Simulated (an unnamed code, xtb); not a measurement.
PBE against CCSD(T) for GeHF, multiplicity 1. Each level is taken at its own relaxed geometries (xtb for GFN1-xTB, GFN2-xTB; the unnamed code for the rest; where no basis is named, def2-TZVP; correlated levels with the program's default frozen cores; DFT functionals carry a dispersion term only where D3 is named; B3LYP without a tag has the VWN-RPA local term).

The structure compared is the lowest at CCSD(T) among those that both levels reach and that pass the checks made (modes over 15 cm⁻¹, clear bonding, no singlet with degenerate open orbitals and, where defined, T1 under 0.022 for singlets or 0.03 for open shells and <S²> within 0.1 of the pure value). Its geometry at CCSD(T):

```xyz
3

Ge     0.0638     0.0000    -0.7554
H      1.2017     0.0000     0.3676
F     -1.2655     0.0000     0.3878
```
Charge 0, spin multiplicity 1.

| quantity | GFN1-xTB | GFN2-xTB | B3LYP/6-31G* | PBE | CAM-B3LYP | CCSD(T) | PBE − CCSD(T) |
|---|---|---|---|---|---|---|---|
| mean F–Ge bond (Å) | 1.786 | 1.795 | 1.763 | 1.783 | 1.757 | 1.753 | +0.030 |
| mean Ge–H bond (Å) | 1.531 | 1.657 | 1.630 | 1.628 | 1.602 | 1.599 | +0.029 |
| highest mode (cm⁻¹) | 1983 | 1419 | 1806 | 1787 | 1900 | 1921 | -133 |
| harmonic zero-point energy (kcal/mol) | 4.53 | 3.57 | 4.64 | 4.50 | 4.79 | 4.84 | -0.35 |

The ab initio and DFT runs are restricted. Only some starts were tried; other isomers or loose complexes may lie lower. Modes are matched by rank, not by symmetry. 

CCSD(T) is a level with limits of its own, so these are differences from it and not errors. Atoms up to krypton are treated without relativity. Differences are taken before rounding.
CCSD(T): The log notes that the restricted HF determinant, a minimum among restricted ones, is lowered by spin polarisation, as is common in HF with low-lying triplets, stretched bonds or diradicals.
Bonds are judged by distance (1.2 times the sum of covalent radii, 1.32 for bridging hydrogen, 1.5 where pieces are held stiffly; atoms across a flat four-ring of two O, N, S or halogen bridges, and doubly bridged s-block atoms, are not joined).
